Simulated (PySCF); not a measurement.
Gas-phase reaction: 3 GaH₂Cl + 3 t-C₂H₂Cl₂ = 3 GaCl₃ + 2 C₃H₆ (propylene)

Energies from PySCF (xtb for GFN2), thermal terms from the rigid-rotor harmonic-oscillator model, ideal gas at 1 bar. † marks an energy on the PBE0/def2-TZVP geometry and frequencies; other levels use their own. CCSD(T) freezes the core. All species are closed-shell singlets. Ga: all electrons, no relativistic terms. GaH₂Cl: computed as isolated molecules; such fragments, hydroxides, amides, oligomers or adducts are transient or little studied in the gas. CCSD(T) isn't extrapolated to the basis-set limit; its ΔH°(298 K) is -1153.8 kJ in def2-SVP and -1105.0 kJ in def2-TZVPP. The harmonic model lacks anharmonicity and excited electronic states, which grow with temperature; levels with a mode under 35 cm⁻¹ are left out. Internal rotation in C₃H₆ (propylene) is treated as a harmonic vibration of one conformer, which makes the entropy rough.

ΔH° and ΔS° at 298 K: BLYP/def2-TZVP† -1004 kJ, -157 J/K; CCSD(T)/def2-SVP† -1154 kJ, -157 J/K; GFN2-xTB -1143 kJ, -150 J/K; M06-2X/def2-TZVP† -1150 kJ, -157 J/K.

### Question
With the heat capacities included, give log10 K (1 bar) at 800, 1400, 1600, 1800, 2500 K from BLYP/def2-TZVP†, CCSD(T)/def2-SVP†, GFN2-xTB, M06-2X/def2-TZVP†.

### Answer
```json
[
 {"T (K)": "800", "BLYP/def2-TZVP†": "57.2", "CCSD(T)/def2-SVP†": "67.0", "GFN2-xTB": "66.4", "M06-2X/def2-TZVP†": "66.7"},
 {"T (K)": "1400", "BLYP/def2-TZVP†": "28.9", "CCSD(T)/def2-SVP†": "34.5", "GFN2-xTB": "34.0", "M06-2X/def2-TZVP†": "34.3"},
 {"T (K)": "1600", "BLYP/def2-TZVP†": "24.2", "CCSD(T)/def2-SVP†": "29.1", "GFN2-xTB": "28.5", "M06-2X/def2-TZVP†": "28.9"},
 {"T (K)": "1800", "BLYP/def2-TZVP†": "20.5", "CCSD(T)/def2-SVP†": "24.8", "GFN2-xTB": "24.3", "M06-2X/def2-TZVP†": "24.7"},
 {"T (K)": "2500", "BLYP/def2-TZVP†": "12.3", "CCSD(T)/def2-SVP†": "15.4", "GFN2-xTB": "14.8", "M06-2X/def2-TZVP†": "15.3"}
]
```
